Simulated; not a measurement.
One change: `CCBS` becomes `CCB[SeH]`.

PBE0-D4/def2-TZVP geometries, multiplicity 1. Each molecule was computed in one conformer, which needn't be the lowest.

Scalar relativity is left out up to krypton.

```
                                      property  `CCBS`
         LUMO energy (ωB97M-V/def2-TZVPP) / eV    1.15
             LUMO energy (PBE/def2-TZVPP) / eV   -1.77
            LUMO energy (PBE0/def2-TZVPP) / eV   -0.81
          HOMO–LUMO gap (PBE0/def2-TZVPP) / eV    7.28
size of the dipole moment (PBE/def2-TZVPP) / D    1.30
         HOMO energy (ωB97M-V/def2-TZVPP) / eV  -10.29
```

Give the same properties after the change, and the shifts. (An estimate is asked.)

Computed: 
```csv
property,`CCB[SeH]`,shift
LUMO energy (ωB97M-V/def2-TZVPP) / eV,0.94,-0.21
LUMO energy (PBE/def2-TZVPP) / eV,-1.90,-0.13
LUMO energy (PBE0/def2-TZVPP) / eV,-0.98,-0.17
HOMO–LUMO gap (PBE0/def2-TZVPP) / eV,6.59,-0.69
size of the dipole moment (PBE/def2-TZVPP) / D,1.11,-0.19
HOMO energy (ωB97M-V/def2-TZVPP) / eV,-9.72,0.57
```

With PBE0 the HOMO rises by 0.52 eV and the LUMO falls by 0.17 eV, so the gap narrows by about 0.69 eV. PBE moves the HOMO by 0.43 eV and ωB97M-V by 0.57 eV. Dipoles are sizes alone; their direction can turn.

Spin–orbit coupling is left out; it splits and shifts lone-pair levels of the heavy atoms by tenths of an eV.

Positive LUMOs are unbound, so they and the gaps depend on the basis.

Wall times of runs on species here (11 atoms): PBE0-D4/def2-TZVPP single point (2 runs), 2.9 to 4.3 s each on 2 to 4 threads; B97M-V/def2-TZVPP single point, 11 s on 2 threads; PBE0-D4/def2-TZVP relaxation (2 runs), 18 to 34 s each on 2 to 4 threads; PBE0-D4/def2-TZVP vibrational analysis, 4.3 min on 2 threads. The processor was Arm Neoverse V1 (where recorded). Some hosts were shared with other jobs. The program was a development build.
